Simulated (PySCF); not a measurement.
**Radon: a sound run and one with changed settings**

Sound run: Rn [Rn], Rn⁺ [Xe] 4f14 5d10 6s2 6p5. Calculation: PySCF 2.14, in def2-TZVP with the def2 core potential (60 electrons) (6s5p3d2f, 50 functions); a scalar-relativistic core potential. In the sound run the correlated levels freeze 5s2 5p6 5d10 outside the core potential. The sound run starts from symmetry-adapted Hartree-Fock orbitals and uses a fine grid where one is needed.

Changed run: all electrons correlated in a basis built for the valence shell.

```json
{"species": "Rn", "method": "MP2", "sound run (hartree)": "-287.67144", "changed run (hartree)": "-288.18781", "converged": "yes"}
{"species": "Rn⁺", "method": "MP2", "sound run (hartree)": "-287.24900", "changed run (hartree)": "-287.75927", "converged": "yes"}
```

Ionisation energy of Rn:

```
 method  sound run (eV)  changed run (eV)
    UHF          10.763            10.763
    MP2          11.495            11.661
SCS-MP2          11.438            11.549
```

A valence basis has no tight correlating functions, so it recovers only part of the core correlation, and not evenly between atom and ion.

For comparison, NIST gives 10.748 eV between the lowest levels.

Timing: 12 of the runs behind this (PySCF) needed 0.03 to 1.9 s of wall time each (median 0.26 s), on one thread of Arm Neoverse V2. The hosts were shared, so the times are rough. Work shared with other runs, such as the integrals, isn't counted.
